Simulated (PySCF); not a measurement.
Someone meant to run HF/6-31G, IEF-PCM(water) (PySCF) on CH8AlO2P, singlet, geometry from GFN2-xTB (such geometries of metal compounds can be far from the true shape).

Here is a job for PySCF.
```python
from pyscf import gto, scf, solvent

mol = gto.Mole()
mol.atom = '''
    Al    0.03663338    0.30821059    0.67224914
    C     2.01338242    0.51628974    0.83249100
    H     2.51305068   -0.44081725    0.98698615
    H     2.30113071    1.14704617    1.67478129
    H     2.45839339    0.96939095   -0.05505056
    O    -0.75877123   -0.78295753    1.62815956
    H    -1.11643530   -1.37328375    2.27145747
    O    -0.82008530    1.51599107   -0.10057903
    H    -1.25470917    2.33731497   -0.27220438
    P    -0.22420430   -0.84928486   -1.58548184
    H     0.02861168   -2.01455210   -2.30037905
    H     0.08869455   -0.00456827   -2.63326891
    H    -1.58134803   -0.85000202   -1.84492369
'''
mol.basis = '6-31g'
mol.verbose = 4
mol.build()

mf = scf.RHF(mol)
mf.PCM()
mf.kernel()
```

Output, abridged:

```
PySCF version 2.14.0

[INPUT] verbose = 4
[INPUT] num. atoms = 13
[INPUT] num. electrons = 58
[INPUT] charge = 0
[INPUT] spin (= nelec alpha-beta = 2S) = 0
[INPUT] symmetry False subgroup None
[INPUT] Mole.unit = angstrom
[INPUT] Symbol           X                Y                Z      unit          X                Y                Z       unit  Magmom
[INPUT]  1 Al     0.036633380000   0.308210590000   0.672249140000 AA    0.069227055217   0.582433603791   1.270366762074 Bohr   0.0
[INPUT]  2 C      2.013382420000   0.516289740000   0.832491000000 AA    3.804741357814   0.975646209523   1.573179991165 Bohr   0.0
[INPUT]  3 H      2.513050680000  -0.440817250000   0.986986150000 AA    4.748977522352  -0.833023873484   1.865133512239 Bohr   0.0
[INPUT]  4 H      2.301130710000   1.147046170000   1.674781290000 AA    4.348506818726   2.167603113531   3.164877956646 Bohr   0.0
[INPUT]  5 H      2.458393390000   0.969390950000  -0.055050560000 AA    4.645690213541   1.831883403132  -0.104030481404 Bohr   0.0
[INPUT]  6 O     -0.758771230000  -0.782957530000   1.628159560000 AA   -1.433869815899  -1.479575298866   3.076775655492 Bohr   0.0
[INPUT]  7 H     -1.116435300000  -1.373283750000   2.271457470000 AA   -2.109756952797  -2.595130178816   4.292432521897 Bohr   0.0
[INPUT]  8 O     -0.820085300000   1.515991070000  -0.100579030000 AA   -1.549736615782   2.864807929586  -0.190066820574 Bohr   0.0
[INPUT]  9 H     -1.254709170000   2.337314970000  -0.272204380000 AA   -2.371056697280   4.416885160146  -0.514391728107 Bohr   0.0
[INPUT] 10 P     -0.224204300000  -0.849284860000  -1.585481840000 AA   -0.423684722950  -1.604915787140  -2.996126453071 Bohr   0.0
[INPUT] 11 H      0.028611680000  -2.014552100000  -2.300379050000 AA    0.054068239164  -3.806951732667  -4.347086387187 Bohr   0.0
[INPUT] 12 H      0.088694550000  -0.004568270000  -2.633268910000 AA    0.167608408242  -0.008632779163  -4.976157052232 Bohr   0.0
[INPUT] 13 H     -1.581348030000  -0.850002020000  -1.844923690000 AA   -2.988314684320  -1.606271023127  -3.486400494822 Bohr   0.0

nuclear repulsion = 298.999198015734
number of shells = 45
number of NR pGTOs = 190
number of NR cGTOs = 69
basis = 6-31g
ecp = {}

******** <class 'pyscf.scf.hf.RHF'> ********
method = RHF
initial guess = minao
damping factor = 0
level_shift factor = 0
DIIS = <class 'pyscf.scf.diis.CDIIS'>
diis_start_cycle = 1
diis_space = 8
diis_damp = 0
SCF conv_tol = 1e-09
SCF conv_tol_grad = None
SCF max_cycles = 50
direct_scf = True
direct_scf_tol = 1e-13
Set gradient conv threshold to 3.16228e-05
Initial guess from minao.
init E= -775.014490456958
  HOMO = -0.298588393644294  LUMO = 0.0279523646882776  gap/eV = 8.88563
cycle= 1 E= -774.707670637635  delta_E= 0.307  |g|= 0.766  |ddm|= 2.94
  HOMO = -0.316855932659224  LUMO = 0.142164455281025  gap/eV = 12.49058
cycle= 2 E= -774.802633420067  delta_E= -0.095  |g|= 0.465  |ddm|= 0.97
  HOMO = -0.368349145716934  LUMO = 0.144436983548666  gap/eV = 13.95362
cycle= 3 E= -774.843325307538  delta_E= -0.0407  |g|= 0.0451  |ddm|= 0.35
  HOMO = -0.375332609102724  LUMO = 0.14580924724841  gap/eV = 14.18099
cycle= 4 E= -774.844207062134  delta_E= -0.000882  |g|= 0.00701  |ddm|= 0.103
  HOMO = -0.373892128141995  LUMO = 0.146110855944978  gap/eV = 14.15000
cycle= 5 E= -774.844234628329  delta_E= -2.76e-05  |g|= 0.00214  |ddm|= 0.0201
  HOMO = -0.374419155205427  LUMO = 0.146108270916613  gap/eV = 14.16427
cycle= 6 E= -774.844236966828  delta_E= -2.34e-06  |g|= 0.000577  |ddm|= 0.00493
  HOMO = -0.374429161872919  LUMO = 0.146081539813299  gap/eV = 14.16382
cycle= 7 E= -774.844237167628  delta_E= -2.01e-07  |g|= 0.000136  |ddm|= 0.00145
  HOMO = -0.374458248589804  LUMO = 0.146070053777303  gap/eV = 14.16430
cycle= 8 E= -774.844237178424  delta_E= -1.08e-08  |g|= 5.18e-05  |ddm|= 0.00031
  HOMO = -0.374458356664067  LUMO = 0.146071136654891  gap/eV = 14.16433
cycle= 9 E= -774.844237179419  delta_E= -9.95e-10  |g|= 1.53e-05  |ddm|= 7.81e-05
  HOMO = -0.374455174610927  LUMO = 0.146072132243766  gap/eV = 14.16427
Extra cycle  E= -774.84423717952  delta_E= -1.01e-10  |g|= 8.17e-06  |ddm|= 2.69e-05
converged SCF energy = -774.84423717952
```

### Question
Diagnose this run.

### Answer
mf.PCM() returns a new object, which wasn't kept. The run ends without an error, but with the wrong result: -774.84424 Eh against -774.85871 Eh for the correct input (9.08 kcal/mol). Mend: mf = mf.PCM().
```diff
 mf = scf.RHF(mol)
-mf.PCM()
+mf = mf.PCM()
+mf.with_solvent.method = 'IEF-PCM'
+mf.with_solvent.eps = 78.3553
 mf.kernel()
```
